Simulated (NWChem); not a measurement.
```
             SMILES   formula       geometry optimised at
-  ----------------  --------  --------------------------
A  C[Si@@H](F)C(F)F  C2H5F3Si               PBE0/def2-SVP
B   CC(F)(F)[SiH2]F  C2H5F3Si               PBE0/def2-SVP
C     O=C1C=CB(O)O1   C3H3BO3  B3LYP/6-31G* (spherical d)
D     F[SiH2]CC(F)F  C2H5F3Si               PBE0/def2-SVP
```

Rank by dipole moment, lowest first, as NWChem gives it at PBE/def2-TZVP. Flexible species stand in one conformer each, which need not be the lowest.

D (0.80 D), B (1.41 D), C (2.61 D), A (3.06 D)
